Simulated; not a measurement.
Question: Charge is removed step by step from the 5s level of neutral tennessine, starting from [Rn] 5f14 6d10 7s2 7p5. Calculated with a radial shooting solver on a logarithmic mesh with Libxc functionals: scalar-relativistic Kohn-Sham, r2SCAN, spin-unpolarised, spherical densities, finite nucleus; meta-GGA in the generalised Kohn-Sham scheme; Fermi nuclear charge, rms radius 6.13 fm (estimated from 0.836 A^(1/3) + 0.57 fm). At the starting occupation the eigenvalue is -993.50 eV. Estimate the energy to remove one whole electron from this level, the eigenvalue at the end, and how far E(n) bends from a straight line.

Answer: Delta-SCF 1006.1 eV; final eigenvalue -1023.3 eV; the deviation from the straight line is -3.727 eV at 0.5 electron removed, the largest on the grid computed. Slater's transition state (half an electron removed) gives 1008.2 eV. Integrating minus the eigenvalue over the occupation (Janak's theorem) gives 1008.3 eV. In this scalar-relativistic scheme the density is built from large components alone, so the theorem holds only approximately. The mean slope of the eigenvalue, de/dn, is 29.8 eV per electron.

Cost: 9 timed runs behind this needed 0.13 s of wall time each, on one thread (processor not recorded).
